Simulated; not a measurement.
A trace of molecular dynamics of C3H6Cl2Si (12 atoms, charge 0, multiplicity 1).

Method: RKS PBE/STO-3G.

```yaml
ensemble: NVE (velocity Verlet)
starting_velocities_drawn_for: 400 K
seed: 351780
```

```csv
time (fs),T (K),potential energy less start (eV),conserved less start (meV/atom)
0.0,400,0.000,0.00
6.0,167,2.118,151.41
12.0,10126,7.526,1674.82
18.0,74878,25.826,10174.67
24.0,75072,26.237,10229.80
30.0,76616,31.454,10830.89
36.0,165925,49.426,21948.62
42.0,481132,42.425,55318.19
48.0,479681,44.165,55306.99
54.0,478926,45.074,55301.39
60.0,477727,46.734,55310.54
66.0,478415,45.862,55312.00
72.0,479722,44.069,55303.38
78.0,478789,45.332,55308.18
84.0,477475,47.182,55320.71
90.0,478353,45.898,55308.34
96.0,477957,46.481,55314.24
102.0,477604,46.963,55316.44
108.0,477414,47.147,55311.24
114.0,476447,48.435,55314.49
120.0,475910,49.118,55313.48
```

Q: Is this trajectory sound?

A: The conserved energy changed by up to 55000 meV per atom, so the integration failed: the time step of 3 fs is too long for the fastest motions that this run met, and the later frames carry no physical meaning.

The run took 6 min on 1 thread of Arm Neoverse V1 (shared host), peak memory 0.1 GiB.
